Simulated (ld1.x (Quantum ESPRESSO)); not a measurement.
# Building the TM semilocal potential for neptunium (Np) (PBE, scalar-relativistic).

The input file (ld1.x (Quantum ESPRESSO) 7.5):

```
&input
   title='Np', zed=93., rel=1, dft='PBE', iswitch=3,
   config='[Rn] 5f4 6d1 7s2 7p0',
   nld=4, rlderiv=4.30, eminld=-4.0, emaxld=5.0, deld=0.02
 /
 &inputp
   pseudotype=1, tm=.true., lloc=1,
   nlcc=.false.,
   file_pseudopw='Np.pp', file_wfcaegen='ae.wfc', file_wfcncgen='nc.wfc'
 /
4
7S  1  0   2.00   0.00  2.55  2.55  0.0
6D  3  2   1.00   0.00  3.95  3.95  0.0
5F  4  3   4.00   0.00  1.65  1.65  0.0
6P  2  1   6.00   0.00  1.80  1.80  0.0
 &test
   configts(1)='5f4 6p6 6d1 7s2 7p0'
 /
```

Command:

```bash
ld1.x < Np.in > Np.out
```

The program printed (shortened: banner, matrices, multipoles, cross overlaps and the repeated all-electron block are left out):

```
Program LD1 v.7.5
     --------------------------- All-electron run ----------------------------

     Np
     scalar relativistic calculation

     atomic number is 93.00
     dft =PBE   lsd =0 sic =0 latt =0  beta=0.20 tr2=1.0E-14
     Exchange-correlation= PBE
                           (   1   4   3   4   0   0   0)
     mesh =1293 r(mesh) = 101.23054 a.u. xmin = -7.00 dx = 0.01250
     1 Ry =  13.60569312 eV, c = 137.03599908

     n l     nl                  e(Ry)          e(Ha)          e(eV)
     1 0     1S 1( 2.00)     -8763.2588     -4381.6294   -119230.2104
     2 0     2S 1( 2.00)     -1645.3443      -822.6721    -22386.0492
     2 1     2P 1( 6.00)     -1360.5924      -680.2962    -18511.8033
     3 0     3S 1( 2.00)      -416.9706      -208.4853     -5673.1740
     3 1     3P 1( 6.00)      -338.1886      -169.0943     -4601.2907
     4 0     4S 1( 2.00)      -107.0255       -53.5127     -1456.1559
     4 1     4P 1( 6.00)       -81.3194       -40.6597     -1106.4069
     3 2     3D 1(10.00)      -271.2722      -135.6361     -3690.8458
     5 0     5S 1( 2.00)       -23.9605       -11.9803      -325.9997
     5 1     5P 1( 6.00)       -15.9759        -7.9879      -217.3626
     4 2     4D 1(10.00)       -55.9317       -27.9659      -760.9898
     6 0     6S 1( 2.00)        -3.6717        -1.8358       -49.9559
     5 2     5D 1(10.00)        -7.6921        -3.8461      -104.6570
     4 3     4F 1(14.00)       -29.1656       -14.5828      -396.8181
     6 1     6P 1( 6.00)        -1.7634        -0.8817       -23.9921
     5 3     5F 1( 4.00)        -0.3140        -0.1570        -4.2716
     6 2     6D 1( 1.00)        -0.1663        -0.0832        -2.2628
     7 0     7S 1( 2.00)        -0.3163        -0.1582        -4.3040
     7 1     7P 1( 0.00)        -0.0836        -0.0418        -1.1370

     final scf error:  3.7E-15 reached in  29 iterations

     Etot =  -57534.656645 Ry,  -28767.328322 Ha, -782798.882248 eV

     Ekin =   68082.823041 Ry,   34041.411520 Ha,  926313.997242 eV
     Encl = -146020.578574 Ry,  -73010.289287 Ha,-1986711.181725 eV
     Eh   =   21365.428002 Ry,   10682.714001 Ha,  290691.456838 eV
     Exc  =    -962.329114 Ry,    -481.164557 Ha,  -13093.154604 eV

     normalization and overlap integrals

     s(1S/1S) =  1.000000  <r> =   0.0134  <r2> =    0.0003  r(max) =   0.0080
     s(2S/2S) =  1.000000  <r> =   0.0563  <r2> =    0.0038  r(max) =   0.0476
     s(2P/2P) =  1.000000  <r> =   0.0527  <r2> =    0.0034  r(max) =   0.0410
     s(3S/3S) =  1.000000  <r> =   0.1454  <r2> =    0.0242  r(max) =   0.1343
     s(3P/3P) =  1.000000  <r> =   0.1500  <r2> =    0.0261  r(max) =   0.1377
     s(4S/4S) =  1.000000  <r> =   0.3145  <r2> =    0.1116  r(max) =   0.2989
     s(4P/4P) =  1.000000  <r> =   0.3394  <r2> =    0.1307  r(max) =   0.3222
     s(3D/3D) =  1.000000  <r> =   0.1365  <r2> =    0.0218  r(max) =   0.1127
     s(5S/5S) =  1.000000  <r> =   0.6526  <r2> =    0.4757  r(max) =   0.6172
     s(5P/5P) =  1.000000  <r> =   0.7355  <r2> =    0.6068  r(max) =   0.6907
     s(4D/4D) =  1.000000  <r> =   0.3520  <r2> =    0.1425  r(max) =   0.3222
     s(6S/6S) =  1.000000  <r> =   1.4359  <r2> =    2.3029  r(max) =   1.3230
     s(5D/5D) =  1.000000  <r> =   0.8615  <r2> =    0.8425  r(max) =   0.7826
     s(4F/4F) =  1.000000  <r> =   0.3473  <r2> =    0.1411  r(max) =   0.2808
     s(6P/6P) =  1.000000  <r> =   1.7809  <r2> =    3.5731  r(max) =   1.5760
     s(5F/5F) =  1.000000  <r> =   1.4110  <r2> =    2.5062  r(max) =   1.0176
     s(6D/6D) =  1.000000  <r> =   3.2514  <r2> =   12.7934  r(max) =   2.3511
     s(7S/7S) =  1.000000  <r> =   3.9993  <r2> =   18.1107  r(max) =   3.4209
     s(7P/7P) =  1.000000  <r> =   6.0804  <r2> =   42.5992  r(max) =   4.9155

     ------------------------ End of All-electron run ------------------------

     --------------------- Generating NC pseudopotential ---------------------

      Generating local pot.: lloc=1, matching radius rcloc =   1.8000

      Wfc   7S  rcut= 2.566  Using Troullier-Martins method

      Wfc   6D  rcut= 3.925  Using Troullier-Martins method

      Wfc   5F  rcut= 1.636  Using Troullier-Martins method

     ------------------- End of pseudopotential generation -------------------

     Computing logarithmic derivative in   4.31100

       Warning: n=3, l=1 expected 1 nodes, found 0
       Setting wfc to zero for this iteration
       (This warning will only be printed once per wavefunction)

     Computing logarithmic derivative in   4.31100
     Computing the partial wave expansion
     R is outside the sphere for l=    0 j= 0.00
       no projector for channel:   1
     R is outside the sphere for l=    2 j= 0.00
     R is outside the sphere for l=    3 j= 0.00

     ---------------------- Testing the pseudopotential ----------------------

     Np
     scalar relativistic calculation

     atomic number is 93.00   valence charge is 13.00
     dft =PBE   lsd =0 sic =0 latt =0  beta=0.20 tr2=1.0E-14
     mesh =1293 r(mesh) = 101.23054 xmin = -7.00 dx = 0.01250

     n l     nl             e AE (Ry)        e PS (Ry)    De AE-PS (Ry)
     4 3     5F   1( 4.00)       -0.31396       -0.31395       -0.00001
     2 1     6P   1( 6.00)       -1.76339       -1.76340        0.00001
     3 2     6D   1( 1.00)       -0.16632       -0.16632        0.00000
     1 0     7S   1( 2.00)       -0.31634       -0.31634       -0.00000
     3 1     7P   1( 0.00)       -0.08357       -0.08357        0.00000

     eps = 7.0E-15  iter = 15

     Etot =  -57534.656645 Ry,  -28767.328322 Ha, -782798.882248 eV
     Etotps =   -84.392886 Ry,     -42.196443 Ha,   -1148.223710 eV

     Ekin =      59.970785 Ry,      29.985393 Ha,     815.944103 eV
     Encl =    -173.510329 Ry,     -86.755165 Ha,   -2360.728296 eV
     Ehrt =      75.008771 Ry,      37.504386 Ha,    1020.546326 eV
     Ecxc =     -10.877840 Ry,      -5.438920 Ha,    -148.000548 eV
     Epseu=     -34.984274 Ry,     -17.492137 Ha,    -475.985296 eV

     ---------------------- End of pseudopotential test ----------------------
```

Generation and configuration tests took about 2 s on one core of a shared server CPU.

Transferability test of the new file with ld1.x, input:

```
&input
   title='Np', zed=93., rel=1, dft='PBE', iswitch=2,
   config='[Rn] 5f4 6d1 7s2 7p0'
 /
 &test
   file_pseudo='Np.pp', nconf=8,
   configts(1)='5f4 6p6 6d1 7s2 7p0',
   configts(2)='5f4 6p6 6d1 7s1 7p0',
   configts(3)='5f4 6p6 6d1 7s0 7p0',
   configts(4)='5f4 6p6 6d0 7s0 7p0',
   configts(5)='5f5 6p6 6d0 7s1 7p0',
   configts(6)='5f4 6p6 6d0 7s2 7p0',
   configts(7)='5f5 6p6 6d0 7s2 7p0',
   configts(8)='5f4 6p6 6d0 7s2 7p1'
 /
```

```bash
ld1.x < Np.test.in > Np.test.out
```

Pseudopotential blocks of its output, shortened (energy terms left out; the distinct warnings before each block abridged to one line each):

```
     Warning: n=3, l=1 expected 1 nodes, found 0
     ---------------------- Testing the pseudopotential ----------------------

     n l     nl             e AE (Ry)        e PS (Ry)    De AE-PS (Ry)
     4 3     5F   1( 4.00)       -0.31396       -0.31395       -0.00001
     2 1     6P   1( 6.00)       -1.76339       -1.76340        0.00001
     3 2     6D   1( 1.00)       -0.16632       -0.16632        0.00000
     1 0     7S   1( 2.00)       -0.31634       -0.31634       -0.00000
     3 1     7P   1( 0.00)       -0.08357       -0.08357        0.00000

     eps = 5.0E-15  iter = 22

     Etot =  -57534.656645 Ry,  -28767.328322 Ha, -782798.882248 eV
     Etotps =   -84.392888 Ry,     -42.196444 Ha,   -1148.223740 eV

     ---------------------- End of pseudopotential test ----------------------

          ---------------------- Testing the pseudopotential ----------------------

     n l     nl             e AE (Ry)        e PS (Ry)    De AE-PS (Ry)
     4 3     5F   1( 4.00)       -0.76562       -0.76067       -0.00495
     2 1     6P   1( 6.00)       -2.21714       -2.21354       -0.00360
     3 2     6D   1( 1.00)       -0.58028       -0.57849       -0.00179
     1 0     7S   1( 1.00)       -0.69420       -0.69360       -0.00060
     3 1     7P   1( 0.00)       -0.39521       -0.39521        0.00000

     eps = 5.3E-15  iter = 22

     Etot =  -57534.155638 Ry,  -28767.077819 Ha, -782792.065701 eV
     Etotps =   -83.891906 Ry,     -41.945953 Ha,   -1141.407526 eV
     dEtot_ae =       0.501007 Ry
     dEtot_ps =       0.500982 Ry,   Delta E=       0.000024 Ry

     ---------------------- End of pseudopotential test ----------------------

          ---------------------- Testing the pseudopotential ----------------------

     n l     nl             e AE (Ry)        e PS (Ry)    De AE-PS (Ry)
     4 3     5F   1( 4.00)       -1.28664       -1.28375       -0.00288
     2 1     6P   1( 6.00)       -2.73816       -2.73578       -0.00237
     3 2     6D   1( 1.00)       -1.05191       -1.05013       -0.00179
     1 0     7S   1( 0.00)       -1.11490       -1.11717        0.00227
     3 1     7P   1( 0.00)       -0.75201       -0.75201        0.00000

     eps = 1.3E-15  iter = 14

     Etot =  -57533.254965 Ry,  -28766.627483 Ha, -782779.811422 eV
     Etotps =   -82.990608 Ry,     -41.495304 Ha,   -1129.144751 eV
     dEtot_ae =       1.401680 Ry
     dEtot_ps =       1.402280 Ry,   Delta E=      -0.000600 Ry

     ---------------------- End of pseudopotential test ----------------------

          ---------------------- Testing the pseudopotential ----------------------

     n l     nl             e AE (Ry)        e PS (Ry)    De AE-PS (Ry)
     4 3     5F   1( 4.00)       -1.98956       -1.98325       -0.00631  !
     2 1     6P   1( 6.00)       -3.42899       -3.42497       -0.00402
     3 2     6D   1( 0.00)       -1.65616       -1.65159       -0.00457
     1 0     7S   1( 0.00)       -1.63326       -1.64845        0.01519  !
     3 1     7P   1( 0.00)       -1.18579       -1.18579        0.00000

     eps = 1.2E-15  iter = 14

     Etot =  -57531.906397 Ry,  -28765.953199 Ha, -782761.463220 eV
     Etotps =   -81.644666 Ry,     -40.822333 Ha,   -1110.832271 eV
     dEtot_ae =       2.750248 Ry
     dEtot_ps =       2.748222 Ry,   Delta E=       0.002026 Ry

     ---------------------- End of pseudopotential test ----------------------

          ---------------------- Testing the pseudopotential ----------------------

     n l     nl             e AE (Ry)        e PS (Ry)    De AE-PS (Ry)
     4 3     5F   1( 5.00)       -0.54219       -0.53834       -0.00385
     2 1     6P   1( 6.00)       -2.05359       -2.05442        0.00083
     3 2     6D   1( 0.00)       -0.50449       -0.50703        0.00254
     1 0     7S   1( 1.00)       -0.64802       -0.65131        0.00329
     3 1     7P   1( 0.00)       -0.37132       -0.37132        0.00000

     eps = 2.3E-15  iter = 31

     Etot =  -57534.268151 Ry,  -28767.134075 Ha, -782793.596516 eV
     Etotps =   -83.996645 Ry,     -41.998323 Ha,   -1142.832580 eV
     dEtot_ae =       0.388494 Ry
     dEtot_ps =       0.396243 Ry,   Delta E=      -0.007749 Ry

     ---------------------- End of pseudopotential test ----------------------

          ---------------------- Testing the pseudopotential ----------------------

     n l     nl             e AE (Ry)        e PS (Ry)    De AE-PS (Ry)
     4 3     5F   1( 4.00)       -0.86282       -0.84834       -0.01448  !
     2 1     6P   1( 6.00)       -2.30967       -2.30048       -0.00919  !
     3 2     6D   1( 0.00)       -0.64299       -0.63793       -0.00506  !
     1 0     7S   1( 2.00)       -0.74058       -0.73755       -0.00303
     3 1     7P   1( 0.00)       -0.42471       -0.42471        0.00000

     eps = 2.8E-15  iter = 22

     Etot =  -57534.261337 Ry,  -28767.130669 Ha, -782793.503810 eV
     Etotps =   -83.999305 Ry,     -41.999653 Ha,   -1142.868768 eV
     dEtot_ae =       0.395308 Ry
     dEtot_ps =       0.393583 Ry,   Delta E=       0.001725 Ry

     ---------------------- End of pseudopotential test ----------------------

          ---------------------- Testing the pseudopotential ----------------------

     n l     nl             e AE (Ry)        e PS (Ry)    De AE-PS (Ry)
     4 3     5F   1( 5.00)       -0.10257       -0.10293        0.00036
     2 1     6P   1( 6.00)       -1.60740       -1.61051        0.00312
     3 2     6D   1( 0.00)       -0.10714       -0.10944        0.00230
     1 0     7S   1( 2.00)       -0.28171       -0.28511        0.00340
     3 1     7P   1( 0.00)       -0.07297       -0.07297        0.00000

     eps = 7.1E-15  iter = 18

     Etot =  -57534.728522 Ry,  -28767.364261 Ha, -782799.860182 eV
     Etotps =   -84.461074 Ry,     -42.230537 Ha,   -1149.151454 eV
     dEtot_ae =      -0.071877 Ry
     dEtot_ps =      -0.068186 Ry,   Delta E=      -0.003691 Ry

     ---------------------- End of pseudopotential test ----------------------

          BEWARE! Errors in PS-KS equations
     ---------------------- Testing the pseudopotential ----------------------

     n l     nl             e AE (Ry)        e PS (Ry)    De AE-PS (Ry)
     4 3     5F   1( 4.00)       -0.49605       -1.06940        0.57336  !
     2 1     6P   1( 6.00)       -1.94293       -2.56704        0.62411  !
     3 2     6D   1( 0.00)       -0.29161       -0.29484        0.00324
     1 0     7S   1( 2.00)       -0.41064       -0.38948       -0.02117  !
     3 1     7P   1( 1.00)       -0.14380       -0.14380        0.00000

     eps = 3.5E-15  iter = 44

     Etot =  -57534.542067 Ry,  -28767.271033 Ha, -782797.323331 eV
     Etotps =   -83.111865 Ry,     -41.555932 Ha,   -1130.794525 eV
     dEtot_ae =       0.114578 Ry
     dEtot_ps =       1.281024 Ry,   Delta E=      -1.166445 Ry

     ---------------------- End of pseudopotential test ----------------------
```
